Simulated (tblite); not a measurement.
Species: C₅H₆ClO₂ (doublet state).
Geometry (GFN2-xTB, Å), atoms numbered from 1 in this order:
```
atom  x, y, z in Å
C1     0.176    0.558    1.368
C2    -0.240   -0.140    0.130
C3    -1.457   -1.026    0.231
O4    -2.066   -1.122    1.379
C5     0.426   -0.002   -1.046
Cl6   -0.093   -0.840   -2.472
C7     1.614    0.827   -1.241
O8     2.128    1.513   -0.394
H9     1.227    0.375    1.585
H10   -0.452    0.218    2.190
H11    0.073    1.636    1.249
H12   -1.180   -2.042   -0.157
H13   -2.176   -0.729   -0.576
H14    2.021    0.773   -2.267
```

The geometry is computed with GFN2-xTB (gas phase). This method treats the open shell by occupation alone, without spin polarisation.

Take the most abundant isotopes and a rigid rotor. The values belong to one conformer with, in the numbering `[CH3:1]/[C:2]([CH2:3][O:4])=[C:5](/[Cl:6])[CH:7]=[O:8]`, C1–C2–C3–O4 0°, C2–C5–C7–O8 -2°.

**Question.** Give the principal moments of inertia and the rotational constants in cm⁻¹.

**Answer.** Ia = 246.67, Ib = 353.95, Ic = 594.64 u·Å²; 505379 MHz·u·Å²/I gives 2049, 1428 and 849.9 MHz, that is A = 0.06834, B = 0.04763, C = 0.02835 cm⁻¹.

**Question.** Classify the top.

**Answer.** An asymmetric top; Ray's κ = -0.036.

**Question.** Is it planar, by Δ = Ic − Ia − Ib?

**Answer.** Not planar: Δ = Ic − Ia − Ib = -5.99 u·Å². For a rigid frame Δ = −2 Σ m c², so Σ m c² = 2.99 u·Å² lies off the ab plane: 2.99 from hydrogen and 0.01 from heavier atoms. The atom farthest from that plane is 0.91 Å away.

For this open shell read J as N, the rotation without spin; fine and hyperfine splittings come on top. Its GFN2-xTB frequencies are all real (lowest 65 cm⁻¹). Constants of a rigid frame at the computed geometry: no zero-point averaging, no centrifugal distortion.

Wall-clock times with 14 atoms in the input: GFN2-xTB harmonic vibrations run, 0.38 s; GFN2-xTB geometry optimisation, 0.49 s. They ran on one thread of Arm Neoverse V2. This isn't a like-for-like benchmark. The hosts were shared, so the times are rough.
